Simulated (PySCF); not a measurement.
CNO, doublet, geometry from GFN2-xTB, atoms displaced at random by about 0.03 Å a coordinate.

PySCF was given this input:
```python
from pyscf import gto, scf, dft

mol = gto.M(
    atom='''
O    -0.02260560    0.01019641   -1.12013129
C     0.07117162    0.01503514    0.01192579
N     0.00081245   -0.03667879    1.28455086
''',
    basis='6-31g',
    spin=1,
    verbose=4,
)

mf = dft.UKS(mol)
mf.xc = 'b3lyp'
mf.kernel()
g = mf.nuc_grad_method()
grad = g.kernel()
```

### Question
What does this run give for the HOMO energy, Mulliken (on the basis functions themselves) charges in atom order, number of basis functions?

### Answer

| Property | Value |
|---|---|
| HOMO energy | -8.30 eV |
| Mulliken (on the basis functions themselves) charges in atom order | O1 -0.19, C2 0.39, N3 -0.20 |
| number of basis functions | 27 |

These values belong to the state on which the SCF converged, which isn't shown to be the lowest.
